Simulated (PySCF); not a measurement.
H6BrSbSi2 (SMILES [SiH3][Sb]([SiH3])[Br]), singlet, geometry from GFN2-xTB, with bond 10-7 at 1.8 times its length. The PySCF run treats all electrons, without relativity.

Input for PySCF:
```python
from pyscf import gto, scf, mcscf, mp
import numpy

mol = gto.M(
    atom='''
Sb   -0.07986799   -0.07870628    0.86127553
Br   -0.90754336   -0.96958517   -1.39363737
Si   -0.36208270    2.38061146    0.14898763
H     0.21393796    2.71127110   -1.14960841
H     0.29739812    3.16678417    1.18799829
H    -1.78536626    2.70005807    0.14536813
Si    2.39611899   -0.22623721    0.16672865
H     2.71380048    0.40760744   -1.10824740
H     2.78188182   -1.63208658    0.12046116
H     3.73353001    0.96331945    2.09187774
''',
    basis='sto-3g',
    verbose=4,
)

mf = scf.RHF(mol)
mf.kernel()
mc = mcscf.CASSCF(mf, 6, 4)
mc.fix_spin_(ss=0.0)
noons, natorbs = mcscf.addons.make_natural_orbitals(mp.MP2(mf).run())
mc.kernel(natorbs)
occ = numpy.linalg.eigvalsh(mc.fcisolver.make_rdm1(mc.ci, mc.ncas, mc.nelecas))[::-1]
ss = mc.fcisolver.spin_square(mc.ci, mc.ncas, mc.nelecas)[0]
print('natural occupations', occ.round(4), ' <S^2>', round(ss, 4))
```

Question: What does this run give for the SCF-reference HOMO-LUMO gap, SCF-reference Mulliken (on the basis functions themselves) charges in atom order, total energy, SCF-reference dipole moment, number of basis functions?

Answer: 
```
Item                                                                                                                                                                            Result
--------------------------------------------------------------------------------  ----------------------------------------------------------------------------------------------------
SCF-reference HOMO-LUMO gap                                                                                                                                                    9.45 eV
SCF-reference Mulliken (on the basis functions themselves) charges in atom order  Sb1 0.12, Br2 -0.26, Si3 0.51, H4 -0.14, H5 -0.14, H6 -0.14, Si7 0.48, H8 -0.13, H9 -0.13, H10 -0.17
total energy                                                                                                                                                             -9370.6981 Eh
SCF-reference dipole moment                                                                                                                                                     1.67 D
number of basis functions                                                                                                                                                           69
```
